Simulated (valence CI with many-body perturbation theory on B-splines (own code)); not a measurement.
**U⁺: calculated level list**

Method: configuration interaction combined with many-body perturbation theory (CI+MBPT): five valence electrons over a frozen Dirac-Fock core [Rn], a basis of 7 s, 7 p, 7 d, 7 f, 4 g, 2 h functions for each j, with the one-electron correlation potential Σ1, the two-electron term Σ2, the three-electron term Σ3, Breit, model QED; selected CI, second order for the rest (own B-spline code, finite nucleus).

Against measured spectra of neutral and singly charged lanthanides and actinides this method errs by a few hundred cm⁻¹ within a configuration and by up to about 5,000 between configurations. Among the levels kept, up to 1800 cm⁻¹ of a level comes from second order outside the variational space, and about a tenth of that is noise between levels of different J, which matters for small intervals. Only levels of the ground parity were solved; by the run's estimate the other parity begins above the list, which can be wrong where configurations are misplaced.

Levels 1 to 45 of 51, with energies above the lowest level, 5f³7s² ⁴I°_9/2. "Leading %" is the weight of the configuration and term that name the level; weights of strongly mixed levels are sums over their largest components and can fall short. In the jj column 3d3/2^4 stands for four electrons in 3d with j = 3/2. Lifetimes count E1, E2, E3, M1 and M2 decay at the calculated energies, and are blank where another channel may lead or the interval is too uncertain; long ones can be off by a factor of two.

```csv
No.,Configuration,Term,J,E (eV),Leading %,g,Lifetime,Leading jj
1,5f³7s²,⁴I°,9/2,0.0000,72,0.760,,5f5/2^3 7s^2 (72 %)
2,5f³6d7s,⁶L°,11/2,0.0334,75,0.653,,5f5/2^3 6d3/2 7s (76 %)
3,5f³6d7s,⁶K°,9/2,0.1303,69,0.603,,5f5/2^3 6d3/2 7s (69 %)
4,5f³6d7s,⁶L°,13/2,0.2106,42,0.862,8.39 s,5f5/2^3 6d3/2 7s (65 %)
5,5f³6d7s,⁶K°,11/2,0.3018,44,0.867,7.31 s,5f5/2^3 6d3/2 7s (63 %)
6,5f³6d²,⁶M°,13/2,0.5527,32,0.785,718 ms,5f5/2^3 6d3/2^2 (49 %)
7,5f³7s²,⁴I°,11/2,0.5596,82,0.973,297 ms,5f5/2^2 5f7/2 7s^2 (85 %)
8,5f³6d7s,⁶H°,5/2,0.5992,47,0.473,881 s,5f5/2^3 6d3/2 7s (72 %)
9,5f³6d7s,⁶L°,15/2,0.6500,65,1.006,319 ms,5f5/2^2 5f7/2 6d3/2 7s (53 %)
10,5f³6d7s,⁶K°,13/2,0.7044,65,1.020,,5f5/2^2 5f7/2 6d3/2 7s (52 %)
11,5f³6d7s,⁶H°,7/2,0.7056,25,0.863,,5f5/2^3 6d3/2 7s (74 %)
12,5f³6d7s,⁶K°,11/2,0.7394,37,0.851,337 ms,5f5/2^2 5f7/2 6d3/2 7s (56 %)
13,5f³6d7s,⁶I°,7/2,0.7522,60,0.573,,5f5/2^3 6d3/2 7s (58 %)
14,5f³6d²,⁶M°,13/2,0.7740,30,0.795,,5f5/2^2 5f7/2 6d3/2 7s (39 %)
15,5f³6d7s,⁴P°,1/2,0.8577,47,2.398,,5f5/2^3 6d3/2 7s (80 %)
16,5f³6d7s,⁶I°,9/2,0.8603,37,0.849,,5f5/2^3 6d3/2 7s (49 %)
17,5f³7s²,⁴F°,3/2,0.8603,54,0.604,,5f5/2^3 7s^2 (69 %)
18,5f³6d7s,⁴H°,9/2,0.9316,30,0.950,,5f5/2^3 6d5/2 7s (45 %)
19,5f³6d7s,⁴I°,11/2,0.9778,26,0.982,697 ms,5f5/2^3 6d5/2 7s (47 %)
20,5f³6d7s,⁴H°,7/2,0.9788,24,0.802,4.73 s,5f5/2^3 6d5/2 7s (50 %)
21,5f³6d²,⁶M°,15/2,1.025,59,0.914,,5f5/2^2 5f7/2 6d3/2^2 (42 %)
22,5f³7s²,⁴I°,13/2,1.036,81,1.094,413 ms,5f5/2 5f7/2^2 7s^2 (55 %)
23,5f³6d7s,⁶K°,15/2,1.074,67,1.106,,5f5/2^2 5f7/2 6d5/2 7s (34 %)
24,5f³6d7s,⁶G°,3/2,1.079,73,0.109,3.93 s,5f5/2^3 6d5/2 7s (66 %)
25,5f³6d7s,⁴K°,11/2,1.085,23,0.875,412 ms,5f5/2^2 5f7/2 6d3/2 7s (32 %)
26,5f³6d7s,⁶G°,5/2,1.087,37,0.740,,5f5/2^3 6d5/2 7s (57 %)
27,5f³6d7s,⁶I°,9/2,1.092,14,0.862,,5f5/2^3 6d5/2 7s (35 %)
28,5f³6d7s,⁶L°,17/2,1.097,80,1.105,245 ms,5f5/2^2 5f7/2 6d5/2 7s (46 %)
29,5f³6d7s,⁴I°,13/2,1.109,19,1.054,,5f5/2^2 5f7/2 6d3/2 7s (49 %)
30,5f³6d7s,⁶H°,7/2,1.163,23,0.895,971 ms,5f5/2^3 6d3/2^2 (27 %)
31,5f³7s²,²G°,9/2,1.177,15,1.037,,5f5/2^2 5f7/2 7s^2 (35 %)
32,5f³7s²,⁴G°,5/2,1.180,24,0.803,,5f5/2^3 7s^2 (35 %)
33,5f³6d7s,⁶H°,9/2,1.220,15,1.081,,5f5/2^2 5f7/2 6d3/2 7s (37 %)
34,5f³6d7s,⁴K°,13/2,1.220,34,0.936,492 ms,5f5/2^2 5f7/2 6d3/2 7s (37 %)
35,5f³6d7s,⁶G°,3/2,1.243,47,0.279,,5f5/2^3 6d3/2 7s (66 %)
36,5f³6d7s,⁶I°,11/2,1.252,53,1.056,524 ms,5f5/2^2 5f7/2 6d3/2 7s (69 %)
37,5f³6d7s,⁴L°,15/2,1.269,49,0.972,,5f5/2 5f7/2^2 6d3/2 7s (28 %)
38,5f³6d7s,⁴H°,7/2,1.273,34,0.852,,5f5/2^2 5f7/2 6d3/2 7s (50 %)
39,5f³6d7s,⁴I°,9/2,1.283,22,0.807,,5f5/2^2 5f7/2 6d3/2 7s (37 %)
40,5f³7s²,⁴F°,5/2,1.297,50,0.948,,5f5/2^2 5f7/2 7s^2 (60 %)
41,5f³6d7s,⁶D°,3/2,1.332,53,1.732,,5f5/2^2 5f7/2 6d3/2 7s (62 %)
42,5f³6d7s,⁶H°,5/2,1.338,56,0.452,,5f5/2^3 6d3/2 7s (54 %)
43,5f³6d7s,⁴H°,7/2,1.340,13,0.833,,5f5/2^3 6d3/2 7s (31 %)
44,5f³6d7s,⁶G°,5/2,1.363,20,0.957,,5f5/2^3 6d3/2 7s (49 %)
45,5f³6d²,⁶L°,11/2,1.397,53,0.721,859 ms,5f5/2^3 6d3/2^2 (50 %)
```

Names give the largest LS component (configuration and term), which can be under half, so a name can repeat, a term be missing and a line seem to break the LS rules; names also repeat where a configuration has a term twice.

Where two levels of one J and parity lie close, their mixing, g and order are uncertain.

The ionisation energy to 5f³6d ⁵L°6 of the next ion comes out as 11.667 eV (NIST: 11.6 ± 0.4 eV (measured)). All 51 levels together are meant to be complete up to 1.466 eV.

Run time: the run behind this took 30 min (wall time) on one thread of Arm Neoverse V1. The host was shared, so the time is rough.
